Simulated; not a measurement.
**Abstraction of Cl: GeH(CH3)Cl2 + SiCl3 → GeH(CH3)Cl + SiCl4**

Species: GeH(CH3)Cl2, singlet; SiCl3 `Cl[Si](Cl)Cl`, doublet; GeH(CH3)Cl, doublet; SiCl4 (silicon tetrachloride) `Cl[Si](Cl)(Cl)Cl`, singlet. A radical takes Cl: the energy is the difference in strength between the Ge–Cl bond broken and the Si–Cl bond made.

Shapes, held fixed at every level: PBE0-D4/def2-TZVP. Programs: an electronic-structure code. The zero-point and thermal change to 298 K, harmonic and unscaled (PBE0-D4/def2-TZVP), is -1.5 kJ/mol.

**Question.** Estimate ΔH(298 K) of this reaction.

**Answer.** The highest level, CCSD(T)/def2-TZVPP, gives ΔH(298 K) = -36.1 kJ/mol; the levels span -39.7 to -30.0. The column of differences is taken from that level and isn't an error. No measured value is set beside it here. Open shells run unrestricted. Relativity is left out for Ge. Outer-core shells of Ge are correlated in most correlated rows, in sets that cover them unevenly.

| level | kind | ΔH(298 K) (kJ/mol) | less CCSD(T)/def2-TZVPP |
| --- | --- | --- | --- |
| MP2/def2-TZVPP | perturbation theory | -39.5 | -3.4 |
| HF/def2-SVP | Hartree–Fock | -30.0 | +6.1 |
| r2SCAN-D4/def2-TZVPP | meta-GGA | -35.1 | +1.0 |
| B3LYP-D4/def2-TZVPP | global hybrid | -37.9 | -1.8 |
| BHLYP-D4/def2-TZVPP | global hybrid | -39.7 | -3.6 |
| r2SCAN0-D4/def2-TZVPP | global hybrid | -36.6 | -0.5 |
| CCSD/def2-SVP | coupled cluster or CI | -37.2 | -1.1 |
| CCSD(T)/def2-TZVPP | coupled cluster or CI | -36.1 | 0.0 |

Time and hardware: 28 timed runs behind this (inputs of 4 to 8 atoms) needed 1.1 s to 2.4 min of wall time each (median 5.8 s), on 2 to 4 threads of AMD EPYC 9R45 (where recorded). Among them: CCSD(T)/def2-SVP single point (4 runs), 1.4 to 6 s each; PBE0-D4/def2-TZVP vibrational analysis (4 runs), 40 to 97 s each. This isn't a like-for-like benchmark. Some hosts were shared with other jobs. The program was a development build.
